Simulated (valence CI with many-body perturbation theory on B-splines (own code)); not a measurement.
**Bh74+: what the settings do**

Calculated by valence CI with perturbative core correlation (CI+MBPT): five valence electrons over a frozen Dirac-Fock core [Ar] 3d10, radial functions for each j: 6 s, 6 p, 5 d, 3 f, 1 g, with the one-electron correlation potential Σ1 (screened to all orders), the two-electron term Σ2, the three-electron term Σ3, Breit, model QED; selected single and double excitations, second order for the rest, scaled by the run's own slope (own B-spline code, finite nucleus).

No measured spectrum was set against this ion. As an estimate, large intervals hold to a few tenths of a per cent, small ones and those within an open d or f shell to about a per cent. Among the levels kept, up to 450 cm⁻¹ of a level comes from second order outside the variational space, and about a tenth of that is noise between levels of different J, which matters for small intervals.

The reference run has the lowest level (4s^2 4p1/2^2 4p3/2) J=3/2 and an ionisation energy of 5828.40 eV. Its largest variational space holds 10000 state functions.

Levels are named by their leading jj configuration (3d3/2^4 stands for four electrons in 3d with j = 3/2), which in mixed levels can hold well under half, so a name can repeat and another be missing. Letters in brackets count levels of one name in rising energy.

Changed runs:
A. highest l in the core sums 6 → 4; averaging of valence orbitals over low configurations on → off
B. natural orbitals for correlation on → off
C. scale of Σ1 1 → 0.8; Breit term on → off
D. highest l in the core sums 6 → 2 (bad on purpose)

Excitation energies of the reference run in cm⁻¹, and shifts in cm⁻¹:

```
                             Level  Reference      A      B       C      D
        (4s^2 4p1/2^2 4d3/2) J=3/2    2246910   -168    +30   +2889  +1359
        (4s^2 4p1/2^2 4d5/2) J=5/2    3446150   -132    -52  +20228  +4772
        (4s^2 4p1/2 4p3/2^2) J=3/2    5755770   +151   -863  +61469  -2714
        (4s^2 4p1/2 4p3/2^2) J=5/2    5796890  -1197   -713  +48866  +1016
        (4s^2 4p1/2^2 4f5/2) J=5/2    5883400  -2663   -286  +42333  +7463
        (4s^2 4p1/2 4p3/2^2) J=1/2    5918670   +132   -388  +60641  -1603
        (4s^2 4p1/2^2 4f7/2) J=7/2    6237850  -3705   -433  +39157  +9539
        (4s 4p1/2^2 4p3/2^2) J=5/2    7353530    +73  -1095  +23609  -2242
        (4s 4p1/2^2 4p3/2^2) J=1/2    7562100    +47   -636  +22337   +514
        (4s 4p1/2^2 4p3/2^2) J=3/2    7574890    +59   -759  +25458  +2547
(4s^2 4p1/2 4p3/2 4d3/2) J=5/2 [a]    7983760    -20   -919  +66726  -1343
(4s^2 4p1/2 4p3/2 4d3/2) J=3/2 [a]    7998250    -40   -987  +65161   -514
            Ionisation energy (eV)    5828.40  +0.08  -0.30   +5.53  -0.38
```

Cost: 5 timed runs behind this took 25 to 36 s of wall time each (median 34 s), on one thread of Arm Neoverse V1. The hosts were shared with other jobs.
